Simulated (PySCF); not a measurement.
CH4GeN2.
InChI=1S/CH4GeN2/c3-1-2-4/h2,4H2

Torsions of this conformer, `[N:1]#[C:2][GeH2:3][NH2:4]`: H–N4–Ge3–C2 -67°, H–N4–Ge3–C2 67°.

The closed-shell ground state was solved at several levels (PySCF, density fitting, gas phase). Geometry: GFN2-xTB, one conformer, isolated molecule. Relativistic effects, spin–orbit coupling among them, are left out although an element past zinc is present.

| level | basis functions | HOMO (eV) | LUMO (eV) | gap (eV) | dipole (D) |
| --- | --- | --- | --- | --- | --- |
| wB97X-D/def2-SVPD | 130 | -10.13 | 1.07 | 11.20 | 3.40 |
| PBE0/pcSseg-1 | 112 | -8.09 | -0.46 | 7.63 | 3.40 |

(1) What might B3LYP/pcJ-1 (pcSseg-1 on Ge) (162 basis functions) give for the same quantities?

(2) Over all these levels, which gives the widest orbital gap and which the narrowest?

(3) How far do the dipole and the HOMO energy spread over the levels?

Results:

(1) HOMO -7.79 eV, LUMO -0.68 eV, gap 7.11 eV, dipole 3.40 D.

(2) wB97X-D/def2-SVPD (range-separated hybrid) has the widest, 11.20 eV, and B3LYP/pcJ-1 (pcSseg-1 on Ge) (global hybrid, 20 % exact exchange) the narrowest, 7.11 eV. Functional and basis both differ between the two, so the spread mixes both effects.

(3) The dipole runs from 3.40 to 3.40 D (mean 3.40 D) and the HOMO from -10.13 to -7.79 eV.

Timing: 3 timed runs behind this (inputs of 8 atoms) took 30 to 53 s of wall time each, on one thread of Intel Xeon at 2.5 GHz. For example: TDDFT wB97X-D/def2-SVPD, 30 s; PBE0/pcSseg-1 NMR shielding, 32 s. This isn't a like-for-like benchmark. The hosts were shared with other jobs, which can slow a run.
